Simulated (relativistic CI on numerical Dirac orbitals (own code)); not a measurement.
Og: what numerical and physical settings do to a radial Dirac CI calculation

Reference input:

```
atom Og  Z=118  charge=0  electrons=118
nucleus A=295  rms_radius_fm=6.1352
hamiltonian dirac-coulomb  breit=on  qed=on  c_scale=1
orbitals kli  potential=per-configuration
slater_scale 1
correlation none
mixing on
grid step=0.0125 r_max=393.8
scf mixing=0.4 start=green max_iterations=150 tolerance=2e-08 node_fill=0.05
configurations
  [Rn] 5f14 6d10 7s2 7p6
  [Rn] 5f14 6d10 7s2 7p5 7d
  [Rn] 5f14 6d10 7s2 7p5 8s
end
```

Computed lowest total energy -54638.99342 Ha, first excitation 29085.8 cm⁻¹, 41 SCF steps. Runs with settings changed; * marks those that are bad on purpose:

| Changed | Outcome | Lowest level | ΔE (Ha) | First excitation (cm⁻¹) | SCF steps | Message |
| --- | --- | --- | --- | --- | --- | --- |
| Breit term off, end of the grid at 196.9 bohr, QED terms off | converged | 7p6 1S_0 | -167 | 28739.6 | 41 |  |
| iteration limit 30, start potential bare | converged | 7p6 1S_0 | 1.84e-08 | 29085.8 | 59 |  |
| Slater scale 0.5 | converged | 7p6 1S_0 | 0 | 29784.0 | 41 |  |
| Breit term off, SCF tolerance 0.0001 | converged | 7p6 1S_0 | -99 | 28825.9 | 26 |  |
| nuclear radius 6135.1937 fm * | converged | 7p5.7d 3P°_0 | 33100 | 261.6 | 39 |  |
| Slater scale 5 * | converged | 7p6 1S_0 | 0 | 20489.9 | 41 |  |

With so few configurations and no correlation, terms lie too far apart (by 10 to 50 % near neutrality), their order can be wrong, and levels of other configurations are missing.
